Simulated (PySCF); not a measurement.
Intended: C$_{2}$H$_{8}$BNSe (SMILES CN(C)B[SeH]), singlet, geometry from GFN2-xTB, CASSCF(10,9)/STO-3G (PySCF).

The PySCF input:
```python
from pyscf import gto, scf, mcscf
import numpy

mol = gto.M(
    atom='''
B    -0.39204687   -0.69774388   -0.35434608
H    -1.14134013   -1.37224187   -0.94624842
N     0.68677673   -1.25116262    0.30046514
C     1.67435987   -0.51693395    1.06056362
C     0.96117719   -2.67175478    0.30130200
H     1.68576676   -0.85903753    2.09983235
H     2.67131939   -0.66953114    0.63626388
H     1.45035438    0.54943043    1.04779597
H     1.94402447   -2.86847804   -0.13739508
H     0.95922231   -3.05784012    1.32505892
H     0.20594638   -3.19817857   -0.27542563
Se   -0.72136259    1.22456329   -0.32719906
H    -1.90939077    1.21971533   -1.12783329
''',
    basis='sto-3g',
    verbose=4,
)

mf = scf.RHF(mol)
mf.kernel()
mc = mcscf.CASSCF(mf, 10, 9)
mc.fix_spin_(ss=0.0)
mc.kernel()
occ = numpy.linalg.eigvalsh(mc.fcisolver.make_rdm1(mc.ci, mc.ncas, mc.nelecas))[::-1]
ss = mc.fcisolver.spin_square(mc.ci, mc.ncas, mc.nelecas)[0]
print('natural occupations', occ.round(4), ' <S^2>', round(ss, 4))
```

Output, abridged:

```
******** <class 'pyscf.scf.hf.RHF'> ********
method = RHF
initial guess = minao
damping factor = 0
level_shift factor = 0
DIIS = <class 'pyscf.scf.diis.CDIIS'>
diis_start_cycle = 1
diis_space = 8
diis_damp = 0
SCF conv_tol = 1e-09
SCF conv_tol_grad = None
SCF max_cycles = 50
direct_scf = True
direct_scf_tol = 1e-13
Set gradient conv threshold to 3.16228e-05
Initial guess from minao.
init E= -2528.63038270249
  HOMO = -0.31135301548932  LUMO = 0.0744529743303325  gap/eV = 10.49832
cycle= 1 E= -2531.10873353621  delta_E= -2.48  |g|= 0.452  |ddm|= 4.23
  HOMO = -0.176619783270165  LUMO = 0.306301650103215  gap/eV = 13.14096
cycle= 2 E= -2531.20927849626  delta_E= -0.101  |g|= 0.0888  |ddm|= 0.954
  HOMO = -0.245778600870678  LUMO = 0.331204351927069  gap/eV = 15.70051
cycle= 3 E= -2531.21306135643  delta_E= -0.00378  |g|= 0.0272  |ddm|= 0.166
  HOMO = -0.251494028579913  LUMO = 0.322362743296527  gap/eV = 15.61544
cycle= 4 E= -2531.21347942958  delta_E= -0.000418  |g|= 0.00698  |ddm|= 0.0587
  HOMO = -0.251723591314627  LUMO = 0.322972465164237  gap/eV = 15.63828
cycle= 5 E= -2531.21351853723  delta_E= -3.91e-05  |g|= 0.00273  |ddm|= 0.0172
  HOMO = -0.251965886380322  LUMO = 0.323498853703404  gap/eV = 15.65919
cycle= 6 E= -2531.21352324762  delta_E= -4.71e-06  |g|= 0.000642  |ddm|= 0.0062
  HOMO = -0.252199884232403  LUMO = 0.323311558007721  gap/eV = 15.66046
cycle= 7 E= -2531.21352363038  delta_E= -3.83e-07  |g|= 0.000108  |ddm|= 0.00214
  HOMO = -0.252208563941771  LUMO = 0.323324097359442  gap/eV = 15.66104
cycle= 8 E= -2531.21352363798  delta_E= -7.6e-09  |g|= 1.69e-05  |ddm|= 0.000294
  HOMO = -0.252206131962169  LUMO = 0.323323128928918  gap/eV = 15.66095
cycle= 9 E= -2531.21352363818  delta_E= -1.93e-10  |g|= 3.32e-06  |ddm|= 4.72e-05
  HOMO = -0.252206153638629  LUMO = 0.323323543132971  gap/eV = 15.66096
Extra cycle  E= -2531.21352363818  delta_E= -4.55e-12  |g|= 1.24e-06  |ddm|= 7.39e-06
converged SCF energy = -2531.21352363818
Traceback (most recent call last):
  File "input.py", line 28, in <module>
  File "site-packages/pyscf/mcscf/mc1step.py", line 870, in kernel
  File "site-packages/pyscf/mcscf/casci.py", line 875, in check_sanity
  File "site-packages/pyscf/mcscf/casci.py", line 825, in ncore
AssertionError
```

Task: Find the mistake and give the fix.

Result: The numbers of orbitals and electrons are swapped; PySCF takes orbitals first. The run stops with an error: `AssertionError`. Mend: CASSCF(mf, 9, 10).
```diff
 mf.kernel()
-mc = mcscf.CASSCF(mf, 10, 9)
+mc = mcscf.CASSCF(mf, 9, 10)
 mc.fix_spin_(ss=0.0)
```
The mended run converges to -2531.28434 Eh.
